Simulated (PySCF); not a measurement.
C7H13O, doublet, at a GFN2-xTB geometry; R2SCAN/STO-3G (PySCF).

This input is right and runs as meant.

Here is a job for PySCF.
```python
from pyscf import gto, scf, dft

mol = gto.Mole()
mol.atom = '''
    C     3.76996117   -0.03779806   -0.25734076
    C     2.69569237    0.75418593    0.51595414
    C     1.49699460   -0.06504665    0.79234717
    C     0.35652600   -0.14701478   -0.14076452
    C    -0.99327247    0.03709125    0.57578167
    C    -2.16771257   -0.22815835   -0.34011532
    C    -3.46523325    0.39081919    0.12088745
    O    -2.07927014   -0.87777189   -1.35024190
    H     4.64159171    0.58694944   -0.43793270
    H     3.37279599   -0.37151514   -1.21251134
    H     4.07718632   -0.91052846    0.31344598
    H     3.14118730    1.09796698    1.45414138
    H     2.42309306    1.62960792   -0.07932072
    H     1.51761807   -0.74315254    1.62991485
    H     0.31550201   -1.12846133   -0.63507412
    H     0.45224160    0.60652789   -0.92519285
    H    -1.07069337    1.03831114    1.00264664
    H    -1.06126732   -0.67788533    1.40096999
    H    -4.30035193   -0.02695552   -0.43498603
    H    -3.42435564    1.46352462   -0.06147147
    H    -3.60812196    0.23331447    1.18680645
'''
mol.basis = 'sto-3g'
mol.spin = 1
mol.verbose = 4
mol.build()

mf = dft.UKS(mol)
mf.xc = 'r2scan'
mf.kernel()
```

It converges to -345.21511 Eh.

Edit:
```diff
-    H     1.51761807   -0.74315254    1.62991485
+Hh     1.51761807   -0.74315254    1.62991485
```

Q: What happens when this is run?

A: The element symbol of atom 14 was typed as Hh. The program stops before any SCF cycle: `RuntimeError: Unsupported atom symbol HH`.

Edit:
```diff
 mol.basis = 'sto-3g'
-mol.spin = 1
 mol.build()
```

Q: What happens when this is run?

A: spin was left out for an open shell. The program stops before any SCF cycle: `RuntimeError: Electron number 63 and spin 0 are not consistent`.

Edit:
```diff
 '''
-mol.basis = 'sto-3g'
+mol.basis = 'sto-33g'
 mol.spin = 1
```

Q: What does the program do after this edit?

A: The basis name is misspelt as sto-33g. The program stops before any SCF cycle: `pyscf.lib.exceptions.BasisNotFoundError: sto-33g`.

Edit:
```diff
 mol.atom = '''
-    C     3.76996117   -0.03779806   -0.25734076
-    C     2.69569237    0.75418593    0.51595414
-    C     1.49699460   -0.06504665    0.79234717
-    C     0.35652600   -0.14701478   -0.14076452
-    C    -0.99327247    0.03709125    0.57578167
-    C    -2.16771257   -0.22815835   -0.34011532
-    C    -3.46523325    0.39081919    0.12088745
-    O    -2.07927014   -0.87777189   -1.35024190
-    H     4.64159171    0.58694944   -0.43793270
-    H     3.37279599   -0.37151514   -1.21251134
-    H     4.07718632   -0.91052846    0.31344598
-    H     3.14118730    1.09796698    1.45414138
-    H     2.42309306    1.62960792   -0.07932072
-    H     1.51761807   -0.74315254    1.62991485
-    H     0.31550201   -1.12846133   -0.63507412
-    H     0.45224160    0.60652789   -0.92519285
-    H    -1.07069337    1.03831114    1.00264664
-    H    -1.06126732   -0.67788533    1.40096999
-    H    -4.30035193   -0.02695552   -0.43498603
-    H    -3.42435564    1.46352462   -0.06147147
-    H    -3.60812196    0.23331447    1.18680645
+C     7.12419411   -0.07142798   -0.48630356
+C     5.09412030    1.42520485    0.97501202
+C     2.82890980   -0.12292035    1.49731915
+C     0.67373650   -0.27781767   -0.26600639
+C    -1.87701294    0.07009230    1.08806966
+C    -4.09638307   -0.43115679   -0.64272481
+C    -6.54834180    0.73854123    0.22844417
+O    -3.92925110   -1.65874847   -2.55158739
+H     8.77133711    1.10917369   -0.82757286
+H     6.37366070   -0.70206187   -2.29131436
+H     7.70476550   -1.72064942    0.59232706
+H     5.93598370    2.07485689    2.74792895
+H     4.57898226    3.07951266   -0.14989444
+H     2.86788251   -1.40435477    3.08009267
+H     0.59621239   -2.13248286   -1.20011616
+H     0.85461277    1.14617160   -1.74836110
+H    -2.02331723    1.96212369    1.89472755
+H    -2.00550458   -1.28101762    2.64744959
+H    -8.12648739   -0.05093855   -0.82200446
+H    -6.47109431    2.76566071   -0.11616424
+H    -6.81836233    0.44090045    2.24273915
 '''
```

Q: What does the program do after this edit?

A: Coordinates in bohr were typed where the program reads ångström. The run doesn't converge: `SCF not converged.`.

Edit:
```diff
+H     1.51761807   -0.74315254    1.62991485
```

Q: What does the program do after this edit?

A: The line of atom 14 was pasted twice. The program stops before any SCF cycle: `RuntimeError: Electron number 64 and spin 1 are not consistent`.
